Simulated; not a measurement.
Hs I, configuration [Hg] 5f14 6p5.5 6d6 7s2 7p0.5 (fractional occupations, a model configuration). Calculated with a radial shooting solver on a logarithmic mesh with Libxc functionals: scalar-relativistic Kohn-Sham, LDA (Slater exchange, Perdew-Wang correlation), spin-polarised, spherical densities, finite nucleus; open shells are filled with parallel spins first (spin-orbit coupling, left out, can overturn this in heavy ions); Fermi nuclear charge, rms radius 5.97 fm (estimated from 0.836 A^(1/3) + 0.57 fm).

Normalised radial functions P(r) = r R(r), r in bohr:

```
   r/bohr * 6d up (the largest magnitude, 0.765, reaches the edge; | marks zero)
 0.002458                             *
  0.00344                             *
 0.004776                             *
 0.006683                             *
 0.009352                             *
  0.01298                             *
  0.01817                             |*
  0.02522                             | *
  0.03529                             |   *
  0.04938                             |     *
  0.06855                             |      *
  0.09592                             |    *
   0.1342                           * |
   0.1863                     *       |
   0.2607                      *      |
    0.362                             |    *
   0.5065                             |            *
   0.7088                             |   *
   0.9839              *              |
    1.377  *                          |
    1.911   *                         |
    2.675            *                |
    3.743                     *       |
    5.195                          *  |
     7.27                            *|
    10.17                             *
    14.12                             *
```

6d up: eigenvalue -8.002 eV, 3 radial nodes at r = 0.124, 0.320, 0.767 bohr, <r> = 1.98 bohr, 90 % of the charge inside 3.04 bohr.

Timing: the run behind this needed 0.43 s of wall time on one thread (processor not recorded).
